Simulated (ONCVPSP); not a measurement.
# lanthanum (La): ONCV pseudisation with PBE, scalar-relativistic reference atom.

La (Z = 57), optimised norm-conserving Vanderbilt (ONCV), made with ONCVPSP 4.0.1 (PBE, scalar-relativistic). Core [Xe], reference 5d1 6s1.75 6p0.25. Waves: 6s: rc 4.00 bohr, ncon 4, nbas 7, qcut 1.9 1/bohr, 3 projectors, debl 3.1 Ha; 6p: rc 4.00 bohr, ncon 4, nbas 7, qcut 2.2 1/bohr, 2 projectors, debl 3.2 Ha; 5d: rc 3.55 bohr, ncon 5, nbas 10, qcut 4.9 1/bohr, 3 projectors, debl 1.3 Ha; f scattering state at 0.18 Ha: rc 4.35 bohr, ncon 3, nbas 6, qcut 2.5 1/bohr, 1 projector. Local part: polynomial inside 2.85 bohr (lpopt 5, dvloc0 1 Ha). Core correction: Teter function fitted to the true core (icmod 2), fcfact 0.55.

All-electron outer shells of the reference configuration (PBE, scalar-relativistic, ld1.x):

```json
{"shell": "5p", "level (eV)": "-22.68", "outermost node (bohr)": "0.83", "outermost maximum (bohr)": "1.58"}
{"shell": "6s", "level (eV)": "-3.84", "outermost node (bohr)": "1.86", "outermost maximum (bohr)": "3.79"}
{"shell": "5d", "level (eV)": "-3.32", "outermost node (bohr)": "0.95", "outermost maximum (bohr)": "2.21"}
{"shell": "6p", "level (eV)": "-1.49", "outermost node (bohr)": "2.20", "outermost maximum (bohr)": "4.93"}
```

(1) Does this generation succeed?

Results:

(1) No. ONCVPSP 4.0.1 stopped with "ERROR pspot: first pseudo wave function has node, program will stop": the optimised pseudo-wave of the first projector has a node, so the radial equation cannot be inverted for a potential. It happened in the s channel.

The ONCVPSP run behind this lasted 0.59 s of wall time on one thread (processor not recorded).
